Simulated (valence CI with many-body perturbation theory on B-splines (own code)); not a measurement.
## Isoelectronic trend, 65 electrons, Ra23+ to Ts52+

Calculated by configuration interaction combined with many-body perturbation theory (CI+MBPT): five valence electrons over a frozen Dirac-Fock core [Kr] 4d10 4f14, radial functions for each j: 9 s, 9 p, 8 d, 6 f, 3 g, 1 h, with the one-electron correlation potential Σ1, the two-electron term Σ2, the three-electron term Σ3, Breit, model QED; selected CI, second order for the rest (own B-spline code, finite nucleus). Basis and details of the method differ along the sequence, and some ions are missing.

Excitation energies in eV above the lowest level of each ion. Labels name the leading LS component, so a column can jump where levels mix; a blank means that no level of the computed list carries the label, and where several do, the lowest of them is shown. The ionisation energies from NIST are mostly theoretical or semi-empirical. By estimate, excited configurations hold to about 0.1 % in light ions and 0.5 % in heavy ones, terms of the ground configuration to 0.5 to 2 %, and small fine-structure intervals to 10 cm⁻¹ or more; near the neutral end and where shells cross, configurations can be misplaced by 0.1 to 0.6 eV.

```tsv
Ion	Lowest level	IE (eV)	IE, NIST (eV)	5s2 5p3 4S°_3/2	5s2 5p2 5d 2D_3/2	5s2 5p3 2D°_5/2	5s2 5p2 5d 2D_5/2	5s 5p4 4P_5/2	5s 5p4 2S_1/2	5s 5p4 2P_3/2
Ra23+	5s2 5p3 2P°_3/2	640.69	660 ± 30	46.02	90.61	49.02		99.93		
Pa26+	5s2 5p3 2P°_3/2	770.69	790 ± 40	59.39	100.4	62.60	114.2	125.0	132.5	133.5
Cf33+	5s2 5p3 2P°_3/2	1115.7	1120 ± 60	102.1	123.3	105.8	146.6	182.3	192.3	193.3
Md36+	5s2 5p3 2P°_3/2	1281.5	1290 ± 60	126.7	133.1	130.5	161.2	213.6	224.4	225.4
Rf39+	5s2 5p3 2P°_3/2	1458.1		155.8	143.0	159.8	176.4	249.7	261.3	262.2
Bh42+	5s2 5p3 2P°_3/2	1645.5		190.4	153.0	194.5	192.4	291.5	303.7	304.6
Ds45+	5s2 5p3 2P°_3/2	1843.8		231.4	163.1	235.7	209.2	339.7	352.4	353.3
Fl49+	5s2 5p3 2P°_3/2	2125.3		298.2	176.6	302.6	232.9			
Ts52+	5s2 5p3 2P°_3/2	2349.2		359.4	186.9	363.8	251.9
```

(1) Does the computed ground configuration or its J change in this range?

Shares of the ionisation energy in eV, for some of the ions:

| Ion | Σ1 | Σ2 | Σ3 | Breit | QED |
| --- | --- | --- | --- | --- | --- |
| Ra23+ | 2.11 | 0.706 | -0.152 | -0.470 | -0.0561 |
| Cf33+ | 2.29 | 0.895 | -0.199 | -0.888 | -0.145 |
| Rf39+ | 2.35 | 1.06 | -0.226 | -1.22 | -0.235 |
| Ds45+ | 2.38 | 1.25 | -0.252 | -1.61 | -0.363 |
| Ts52+ | 2.38 | 1.54 | -0.284 | -2.13 | -0.582 |

## Answers

(1) No, it stays 5s2 5p3 with J = 3/2; its leading component is 46 % 2P° at the start and 49 % 2P° at the end, where the leading jj configuration holds 100 %.

Cost: 9 timed runs behind this took 1.8 to 3.5 min of wall time each (median 2.2 min), on one thread of various Arm Neoverse and Intel Xeon processors. The hosts were shared, so the times are rough.
